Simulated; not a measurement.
# Which is lower?

Two relaxed structures of C₂H₅NSi, closed shell (PBE0-D4/def2-TZVP; forces vanish, vibrations not checked).

A:

```
atom    x (Å)    y (Å)    z (Å)
  C1  -0.2759   1.4271  -1.0389
 Si2  -1.3659   0.3079   0.0893
  C3  -0.1857  -0.7936   0.6601
  N4   0.5072  -1.7230   1.2140
  H5  -0.6786   1.3791  -2.0544
  H6  -0.3883   2.4613  -0.7022
  H7   0.7832   1.1772  -1.0666
  H8   0.6440  -2.6322   0.7842
  H9   0.9600  -1.6038   2.1145
```

B:

```xyz
9
angstrom
C -0.3476 1.4284 -1.0725
Si -1.2741 -0.0313 -0.3086
C -0.1933 -0.8327 0.8688
N 0.4645 -1.6904 1.4010
H -0.8983 1.7853 -1.9455
H -0.2254 2.2598 -0.3775
H 0.6370 1.1039 -1.4151
H -2.3983 0.4162 0.5651
H 0.9761 -1.5169 2.2637
```

Computed with an electronic-structure code (basis: def2-TZVPP); correlated methods freeze the cores. B3LYP uses VWN-RPA correlation.

Question: Which structure is lower at CCSD(T), and by how much? (An estimate is asked for; the value comes from the calculation.)

Answer: Computed: B, by 52.9 kJ/mol (electronic energy, against the other). By their contacts, A is C₂H₅NSi ([CH3][Si][C][NH2]) and B is C₂H₅NSi (C[SiH]=C=N).

All methods give the same order:

| method | E(B) − E(A) (kJ/mol) |
| --- | --- |
| PBE-D4 | -49.5 |
| r2SCAN-D4 | -55.5 |
| PBE0-D4 | -42.3 |
| B3LYP-D4 | -49.9 |
| wB97M-V | -37.9 |
| HF | -27.6 |
| MP2 | -65.6 |
| CCSD | -45.0 |
| CCSD(T) | -52.9 |

T1 diagnostic: at most 0.026. The T1 diagnostic is large here, which may signal multireference character or strong orbital relaxation, so CCSD(T) is less sure. The restricted Hartree–Fock reference is unstable towards an unrestricted one at one or more of these structures.

Labels in which every atom is bracketed show which atoms are joined, not bond orders.

For scale, one of the runs: CCSD(T)/def2-TZVPP, 205 basis functions, launched by `dft run in.yaml --threads 2 --pin off --events-out ev --progress --plain --max-ram 4352MiB`. Time: 57 s of wall clock on 2 CPU threads of an Intel Xeon Platinum 8488C; the host was shared. Peak host memory: 2.6 GiB.
